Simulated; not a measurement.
`OC(O)Cl` and `OC(Cl)I` differ in one atom or group.

PBE0-D4/def2-TZVP geometries, multiplicity 1. Each molecule was computed in one conformer, which needn't be the lowest.

Elements past krypton have def2 core potentials.

```tsv
property	`OC(O)Cl`
HOMO–LUMO gap (PBE0/def2-TZVPP) / eV	9.38
LUMO energy (PBE/def2-TZVPP) / eV	-0.32
HOMO energy (PBE/def2-TZVPP) / eV	-7.00
size of the dipole moment (PBE/def2-TZVPP) / D	2.17
HOMO energy (B3LYP/def2-TZVPP) / eV	-8.33
LUMO energy (PBE0/def2-TZVPP) / eV	0.78
```

Q: What does the change do to each property? (Best estimate.)

A: the program gave:
| property | `OC(Cl)I` | shift |
| --- | --- | --- |
| HOMO–LUMO gap (PBE0/def2-TZVPP) / eV | 5.95 | -3.43 |
| LUMO energy (PBE/def2-TZVPP) / eV | -2.49 | -2.17 |
| HOMO energy (PBE/def2-TZVPP) / eV | -6.37 | 0.63 |
| size of the dipole moment (PBE/def2-TZVPP) / D | 0.91 | -1.26 |
| HOMO energy (B3LYP/def2-TZVPP) / eV | -7.32 | 1.01 |
| LUMO energy (PBE0/def2-TZVPP) / eV | -1.62 | -2.40 |

With PBE0 the HOMO rises by 1.04 eV and the LUMO falls by 2.40 eV, so the gap narrows by about 3.44 eV. PBE moves the HOMO by 0.63 eV and ωB97M-V by 1.21 eV. The zero-point energy changes by -39.0 kJ/mol with -3 modes. Dipoles are sizes alone; their direction can turn.

B3LYP here is the variant with VWN-RPA as its local correlation; programs differ in this.

Spin–orbit coupling is left out; it splits and shifts lone-pair levels of the heavy atoms by tenths of an eV.

Positive LUMOs are unbound, so they and the gaps depend on the basis.

Wall-clock times of runs on species here (6 to 7 atoms): PBE0-D4/def2-TZVPP single point (2 runs), 2.1 to 3.7 s each; B97M-V/def2-TZVPP single point (2 runs), 6.5 to 12 s each; wB97M-V/def2-TZVPP single point (2 runs), 8 to 15 s each; PBE0-D4/def2-TZVP relaxation (2 runs), 17 to 36 s each; PBE0-D4/def2-TZVP vibrational analysis (2 runs), 63 s to 2 min each. They ran on 2 threads of Arm Neoverse V1 or Arm Neoverse V2. The hosts were shared, and the program was a development build.
